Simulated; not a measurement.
Values are calculated unless marked as measured or tabulated.
Ionisation ladder of lead, from Pb48+ to Pb56+. Each ion is in the ground configuration listed by NIST, and IE = E(next ion) - E(this ion). Level of theory: scalar-relativistic Kohn-Sham, PBEsol, spin-polarised, spherical densities, point nucleus; open shells are filled with parallel spins first (spin-orbit coupling, left out, can overturn this in heavy ions) (a radial shooting solver on a logarithmic mesh with Libxc functionals).

[
 {"species": "Pb48+", "configuration": "[Ar] 3d10 4s2 4p4", "E (hartree)": "-19230.2268", "IE, Delta-SCF (eV)": "2714.2", "-e(HOMO) (eV)": "2685.7", "HOMO": "4p down", "<r> HOMO (bohr)": "0.355", "IE, NIST (eV)": "2671", "kind": "theory", "error (eV)": "+43.2"},
 {"species": "Pb49+", "configuration": "[Ar] 3d10 4s2 4p3", "E (hartree)": "-19130.4805", "IE, Delta-SCF (eV)": "2793.3", "-e(HOMO) (eV)": "2763.3", "HOMO": "4p up", "<r> HOMO (bohr)": "0.353", "IE, NIST (eV)": "2735", "kind": "theory", "error (eV)": "+58.3"},
 {"species": "Pb50+", "configuration": "[Ar] 3d10 4s2 4p2", "E (hartree)": "-19027.8276", "IE, Delta-SCF (eV)": "2856.5", "-e(HOMO) (eV)": "2826.6", "HOMO": "4p up", "<r> HOMO (bohr)": "0.351", "IE, NIST (eV)": "2965", "kind": "theory", "error (eV)": "-108.5"},
 {"species": "Pb51+", "configuration": "[Ar] 3d10 4s2 4p1", "E (hartree)": "-18922.8545", "IE, Delta-SCF (eV)": "2918.6", "-e(HOMO) (eV)": "2889.4", "HOMO": "4p up", "<r> HOMO (bohr)": "0.350", "IE, NIST (eV)": "3036", "kind": "theory", "error (eV)": "-117.4"},
 {"species": "Pb52+", "configuration": "[Ar] 3d10 4s2", "E (hartree)": "-18815.5966", "IE, Delta-SCF (eV)": "3226.3", "-e(HOMO) (eV)": "3196.8", "HOMO": "4s", "<r> HOMO (bohr)": "0.338", "IE, NIST (eV)": "3211", "kind": "theory", "error (eV)": "+15.3"},
 {"species": "Pb53+", "configuration": "[Ar] 3d10 4s1", "E (hartree)": "-18697.0332", "IE, Delta-SCF (eV)": "3297.6", "-e(HOMO) (eV)": "3267.9", "HOMO": "4s up", "<r> HOMO (bohr)": "0.337", "IE, NIST (eV)": "3282", "kind": "semi-emp.", "error (eV)": "+15.5"},
 {"species": "Pb54+", "configuration": "[Ar] 3d10", "E (hartree)": "-18575.8484", "IE, Delta-SCF (eV)": "5460.2", "-e(HOMO) (eV)": "5391.0", "HOMO": "3d", "<r> HOMO (bohr)": "0.155", "IE, NIST (eV)": "5414", "kind": "theory", "error (eV)": "+46.2"},
 {"species": "Pb55+", "configuration": "[Ar] 3d9", "E (hartree)": "-18375.1885", "IE, Delta-SCF (eV)": "5605.6", "-e(HOMO) (eV)": "5535.9", "HOMO": "3d down", "<r> HOMO (bohr)": "0.154", "IE, NIST (eV)": "5555", "kind": "theory", "error (eV)": "+50.6"},
 {"species": "Pb56+", "configuration": "[Ar] 3d8", "E (hartree)": "-18169.1875", "IE, Delta-SCF (eV)": "5751.8", "-e(HOMO) (eV)": "5681.7", "HOMO": "3d down", "<r> HOMO (bohr)": "0.153", "IE, NIST (eV)": "5703", "kind": "theory", "error (eV)": "+48.8"}
]

Reference values: NIST Atomic Spectra Database (exp. = measured, semi-emp. = semi-empirical, theory = theoretical value adopted there). The ionisation energy per charge of the ion left behind rises most, in proportion, at Pb54+ ([Ar] 3d10), from 61.067 to 99.277 eV. Open shells are spherical and high-spin; term and fine-structure splittings are not resolved. Spin-orbit splitting is averaged out at the scalar-relativistic level.

Time and hardware: 10 timed runs behind this took 0.2 to 5.8 s of wall time each (median 0.24 s), on one thread (processor not recorded).
